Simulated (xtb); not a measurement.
The aim was a calculation of AgF (SMILES [F][Ag]), singlet, geometry from GFN2-xTB (such geometries of metal compounds can be far from the true shape) with xtb with GFN2-xTB with ALPB(water).

The xtb input:
```
$ xtb mol.xyz --gfn 2 --chrg 0 --uhf 0 --alpb water --json

# file mol.xyz
3

Ag   -0.00000000   -0.00000000   -0.31678464
F     0.00000000    0.00000000    1.65431980
```

What the program printed (banner, timings and long lists left out):

```
########################################################################
[ERROR] Program stopped due to fatal error
-2- reading geometry input 'mol.xyz' failed
-1- Error: Atom number missmatch in xyz file
 --> mol.xyz:1:1
  |
1 | 3
  | ^ found 2 atoms in input
  |
########################################################################
```

Question: What went wrong, and how is it mended?

Answer: The first line of the XYZ file counts one atom too many. The program stops before any SCF cycle: `-1- Error: Atom number missmatch in xyz file`. Mend: give the true count.
```diff
 # file mol.xyz
-3
+2
```
The mended run converges to -8.64711 Eh.
